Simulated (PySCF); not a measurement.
Isomers of C8H9NS, mass 151.046 u with the commonest isotopes. Level of theory: PBE0/pcSseg-1 in PySCF (dipole) on a GFN2-xTB geometry, gas phase. One conformer each, none proved a minimum here; rigid rotors.

Task: Order these by rotational constant A, largest first.
A. `[CH3:1][CH2:2][CH2:3][c:4]1[cH:5][cH:6][c:7]([C:8]#[N:9])[s:10]1` with C1–C2–C3–C4 -63°, C2–C3–C4–C5 115°
B. `[CH3:1][C:2](=[S:3])[CH2:4][c:5]1[cH:6][cH:7][cH:8][cH:9][n:10]1` with C1–C2–C4–C5 -80°, C2–C4–C5–C6 -99°
C. `[CH3:1][CH2:2][c:3]1[cH:4][s:5][c:6]2[cH:7][cH:8][nH:9][c:10]12` with C1–C2–C3–C4 103°

Result: A (2751 MHz), B (2339 MHz), C (1648 MHz).

Task: Order these by rotational constant B, largest first.
A. `[CH3:1][C:2](=[S:3])[CH2:4][c:5]1[cH:6][cH:7][cH:8][cH:9][n:10]1` with C1–C2–C4–C5 -80°, C2–C4–C5–C6 -99°
B. `[CH3:1][CH2:2][CH2:3][c:4]1[cH:5][cH:6][c:7]([C:8]#[N:9])[s:10]1` with C1–C2–C3–C4 -63°, C2–C3–C4–C5 115°
C. `[CH3:1][CH2:2][c:3]1[cH:4][s:5][c:6]2[cH:7][cH:8][nH:9][c:10]12` with C1–C2–C3–C4 103°

Result: C (1147 MHz), A (738.5 MHz), B (646.0 MHz).

Task: Order these by radius of gyration √(Σ m r²/M), smallest first.
A. `[CH3:1][CH2:2][CH2:3][c:4]1[cH:5][cH:6][c:7]([C:8]#[N:9])[s:10]1` with C1–C2–C3–C4 -63°, C2–C3–C4–C5 115°
B. `[CH3:1][CH2:2][c:3]1[cH:4][s:5][c:6]2[cH:7][cH:8][nH:9][c:10]12` with C1–C2–C3–C4 103°
C. `[CH3:1][C:2](=[S:3])[CH2:4][c:5]1[cH:6][cH:7][cH:8][cH:9][n:10]1` with C1–C2–C4–C5 -80°, C2–C4–C5–C6 -99°

Result: B (2.194 Å), C (2.368 Å), A (2.441 Å).

```csv
SMILES,point group,Ia (u·Å²),Ib (u·Å²),Ic (u·Å²),κ,μa (D),μb (D),μc (D)
CCCc1ccc(C#N)s1,C1,183.70,782.33,833.36,-0.96,5.23,1.76,0.67
CCc1csc2cc[nH]c12,C1,306.67,440.58,706.48,-0.07,1.69,2.33,0.30
CC(=S)Cc1ccccn1,C1,216.04,684.31,793.29,-0.88,2.80,0.29,0.55
```

Time and hardware: 3 timed runs behind this (PBE0/pcSseg-1 NMR shielding; inputs of 19 atoms) took 48 s to 2.3 min of wall time each, on one thread of Intel Xeon at 2.5 GHz (where recorded). Some hosts were shared, so the times are rough.
